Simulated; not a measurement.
`C[CH](N)[GaH2]` + HBr → `[GaH2][Br]` + `CCN` at 600 K and 1 bar (ligand exchange at a Ga–C bond).

Computed with an electronic-structure code on PBE0-D4/def2-TZVP structures; ΔE is electronic, products minus reactants. CBS: MP2 limit from def2 TZ/QZ plus the TZ coupled-cluster correction, frozen cores. For Br, Ga outer-core shells are correlated without core-valence functions, which leaves a few kJ/mol of doubt a bond. Scalar relativity is left out up to krypton. Each species was taken in one conformer, which may not be the lowest. Close contacts that the SMILES don't draw, and that count in the energies: Ga···N 2.54 Å in `C[CH](N)[GaH2]`.

| species | CCSD(T)/CBS energy (Eh) | H − E (kJ/mol) | S (J/(mol·K)) |
| --- | --- | --- | --- |
| `C[CH](N)[GaH2]` | -2059.53073 | 312.1 | 431.8 |
| HBr | -2573.91920 | 33.5 | 219.1 |
| `[GaH2][Br]` | -4498.49736 | 67.3 | 317.6 |
| `CCN` | -135.01652 | 286.3 | 335.4 |

H − E and S are ideal-gas, rigid-rotor, harmonic terms from PBE0-D4/def2-TZVP, for one conformer and one mirror image of each species. 1 Eh = 2625.50 kJ/mol, R = 8.31446 J/(mol·K).

Problem. By hand: ΔE, ΔH, ΔS and ΔG.

Solution. ΔE = (-4498.49736) + (-135.01652) − (-2059.53073) − (-2573.91920) = -0.06395 Eh = -167.9 kJ/mol. Δ(H − E) = 67.3 + 286.3 − 312.1 − 33.5 = 8.0, so ΔH = -159.9 kJ/mol. ΔS = 317.6 + 335.4 − 431.8 − 219.1 = 2.1 J/(mol·K). ΔG = -159.9 − 600 × (2.1)/1000 = -161.2 kJ/mol.

Problem. By hand: the equilibrium constant, and the temperature at which ΔG would vanish if ΔH and ΔS stayed fixed.

Solution. log₁₀ K = −ΔG/(RT ln 10) = 14.0. ΔH and −TΔS have one sign here, so there is no such temperature.

The number of gas molecules stays the same, so ΔS is small and ΔH decides. A doubt of 5 kJ/mol in ΔE shifts log₁₀ K by 0.4 here. Other conformers and mirror images would add mixing entropy, several J/(mol·K) or more a flexible species. These are equilibria of isolated gas molecules and say nothing of rates. Largest T1 diagnostic: 0.014 (customary marks: 0.02 for closed shells, 0.045 for open ones).

ΔS is within the doubt of such terms, so its sign, and with it that verdict, could turn.

Wall-clock times of runs on species here (2 to 12 atoms): PBE0-D4/def2-TZVP relaxation (4 runs), 2.5 to 58 s each on 2 threads, plus one NVIDIA H100 GPU for one of the runs; PBE0-D4/def2-TZVP vibrational analysis (4 runs), 3.5 s to 2 min each on 2 threads, plus one NVIDIA H100 GPU for one of the runs. The processor was AMD EPYC 7R13 (where recorded). Some hosts and some GPUs were shared, so the times are rough. The program was a development build.
